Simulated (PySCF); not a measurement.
Isomers of C6H10F2O2, mass 152.065 u with the commonest isotopes. Method: PBE0/pcSseg-1 in PySCF (dipole) on a GFN2-xTB geometry, gas phase. One conformer each, none proved a minimum here; rigid rotors.

Task: Order these by dipole moment, largest first.
A. `[CH3:1][CH:2]([CH3:3])[C@@H:4]1[O:5][C@@H:6]1[O:7][CH:8]([F:9])[F:10]` with C1–C2–C4–O5 -87°, O5–C6–O7–C8 64°, C6–O7–C8–F9 79°
B. `[CH3:1][CH2:2][C@@:3]1([O:4][CH:5]([F:6])[F:7])[O:8][C@H:9]1[CH3:10]` with C1–C2–C3–O4 67°, C2–C3–O4–C5 88°, C3–O4–C5–F6 -91°
C. `[CH3:1][CH2:2][CH2:3][C@@H:4]1[O:5][C@H:6]1[O:7][CH:8]([F:9])[F:10]` with C1–C2–C3–C4 -64°, C2–C3–C4–O5 165°, O5–C6–O7–C8 -65°, C6–O7–C8–F9 167°

Result: B (3.41 D), C (3.05 D), A (2.60 D).

Task: Order these by rotational constant C, largest first.
A. `[CH3:1][CH2:2][C@@:3]1([O:4][CH:5]([F:6])[F:7])[O:8][C@H:9]1[CH3:10]` with C1–C2–C3–O4 67°, C2–C3–O4–C5 88°, C3–O4–C5–F6 -91°
B. `[CH3:1][CH:2]([CH3:3])[C@@H:4]1[O:5][C@@H:6]1[O:7][CH:8]([F:9])[F:10]` with C1–C2–C4–O5 -87°, O5–C6–O7–C8 64°, C6–O7–C8–F9 79°
C. `[CH3:1][CH2:2][CH2:3][C@@H:4]1[O:5][C@H:6]1[O:7][CH:8]([F:9])[F:10]` with C1–C2–C3–C4 -64°, C2–C3–C4–O5 165°, O5–C6–O7–C8 -65°, C6–O7–C8–F9 167°

Result: A (718.9 MHz), B (630.0 MHz), C (549.1 MHz).

Task: Order these by out-of-plane moment Σ m c² = (Ia + Ib − Ic)/2, largest first.
A. `[CH3:1][CH2:2][CH2:3][C@@H:4]1[O:5][C@H:6]1[O:7][CH:8]([F:9])[F:10]` with C1–C2–C3–C4 -64°, C2–C3–C4–O5 165°, O5–C6–O7–C8 -65°, C6–O7–C8–F9 167°
B. `[CH3:1][CH:2]([CH3:3])[C@@H:4]1[O:5][C@@H:6]1[O:7][CH:8]([F:9])[F:10]` with C1–C2–C4–O5 -87°, O5–C6–O7–C8 64°, C6–O7–C8–F9 79°
C. `[CH3:1][CH2:2][C@@:3]1([O:4][CH:5]([F:6])[F:7])[O:8][C@H:9]1[CH3:10]` with C1–C2–C3–O4 67°, C2–C3–O4–C5 88°, C3–O4–C5–F6 -91°

Result: B (66.79 u·Å²), A (59.35 u·Å²), C (51.84 u·Å²).

```tsv
SMILES	point group	Ia (u·Å²)	Ib (u·Å²)	Ic (u·Å²)	κ	μa (D)	μb (D)	μc (D)
CCC[C@@H]1O[C@H]1OC(F)F	C1	183.53	855.49	920.33	-0.96	3.00	0.45	0.26
CC(C)[C@@H]1O[C@@H]1OC(F)F	C1	195.31	740.44	802.18	-0.95	2.44	0.78	0.45
CC[C@@]1(OC(F)F)O[C@H]1C	C1	243.80	562.83	702.95	-0.74	3.39	0.28	0.12
```

Time and hardware: 3 timed runs behind this (PBE0/pcSseg-1 NMR shielding; inputs of 20 atoms) needed 38 to 54 s of wall time each, on one thread of Arm Neoverse V1 or Arm Neoverse V2. The hosts were shared with other jobs, which can slow a run.
